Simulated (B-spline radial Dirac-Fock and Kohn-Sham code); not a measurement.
Calculated with a radial B-spline solver, using configuration-average Dirac-Fock orbitals.

Question: This computed X-ray form factor belongs to an atom or ion in its tabulated ground configuration. Which?

| sin θ/λ (Å⁻¹) | f₀ |
| --- | --- |
| 0.05 | 34.950 |
| 0.15 | 34.559 |
| 0.2 | 34.224 |
| 0.35 | 32.725 |
| 0.4 | 32.086 |
| 1.1 | 21.174 |
| 3 | 7.255 |
| 5 | 4.258 |
| 6 | 3.452 |

Answer: Er³³⁺, with 35 electrons in [Ar] 3d10 4s2 4p5. f₀ tends to the number of electrons as s goes to zero, which the first rows give only roughly, and the rate of fall reflects the nuclear charge, 68.

Question: This computed X-ray form factor belongs to an atom or ion in its tabulated ground configuration. Which?

```csv
sin θ/λ (Å⁻¹),f₀
0.05,39.897
0.15,39.088
0.35,35.470
0.5,31.724
0.9,22.280
1.1,19.046
1.6,13.965
5,3.746
6,2.889
```

Answer: Sm²²⁺, with 40 electrons in [Kr] 4d4. f₀ tends to the number of electrons as s goes to zero, which the first rows give only roughly, and the rate of fall reflects the nuclear charge, 62.

Question: This computed X-ray form factor belongs to an atom or ion in its tabulated ground configuration. Which?

| sin θ/λ (Å⁻¹) | f₀ |
| --- | --- |
| 0.05 | 17.985 |
| 0.15 | 17.862 |
| 0.25 | 17.621 |
| 0.3 | 17.458 |
| 0.4 | 17.054 |
| 0.7 | 15.343 |
| 0.9 | 13.948 |
| 4 | 4.117 |
| 5 | 2.945 |

Answer: I³⁵⁺, with 18 electrons in [Ne] 3s2 3p6. f₀ tends to the number of electrons as s goes to zero, which the first rows give only roughly, and the rate of fall reflects the nuclear charge, 53.

Question: This computed X-ray form factor belongs to an atom or ion in its tabulated ground configuration. Which?

```
sin θ/λ (Å⁻¹)     f₀
          0.2  8.995
          0.6  8.959
          0.9  8.908
            1  8.887
          1.4  8.780
          1.6  8.714
            3  8.053
            4  7.418
            5  6.710
```

Answer: Hs⁹⁹⁺, with 9 electrons in [He] 2s2 2p5. f₀ tends to the number of electrons as s goes to zero, which the first rows give only roughly, and the rate of fall reflects the nuclear charge, 108.
